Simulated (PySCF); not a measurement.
C4H3NO, SMILES C1(=CCO1)C#N. Heavy atoms are numbered as in [N:1]#[C:2][C:3]1=[CH:4][CH2:5][O:6]1. Hydrogens are named by the atom that carries them.

Coordinates come from a B3LYP-D3(BJ)/def2-SVP optimisation. The structure was generated by enumeration, and PubChem lists no compound with its InChIKey, so it may never have been made.

The numbers are results of PySCF with PBE/def2-TZVP, not measurements.

ESP charges are fitted to the potential on shells at 1.4 to 2.0 van der Waals radii. Atomic charges (e), one atom of each kind:

```
atom      Löwdin    IAO  ESP fit
--------  ------  -----  -------
N1          0.11  -0.19    -0.38
C2         -0.16   0.13     0.30
C3         -0.27   0.16     0.26
C4 (CH)    -0.13  -0.23    -0.46
C5 (CH2)   -0.22  -0.05     0.12
O6          0.25  -0.34    -0.29
H on C4     0.14   0.18     0.23
H on C5     0.14   0.17     0.11
```

**Question.** Give the Mayer and Wiberg (Löwdin basis) orders of the bonds. (An estimate is asked for; the answer gives what the named calculation found.)

**Answer.** 
| bond | Mayer | Wiberg |
|---|---|---|
| N1–C2 | 3.06 | 3.25 |
| C2–C3 | 1.01 | 1.31 |
| C3–C4 | 1.66 | 1.77 |
| C4–C5 | 1.08 | 1.22 |
| C3–O6 | 1.10 | 1.49 |
| C5–O6 | 0.99 | 1.30 |
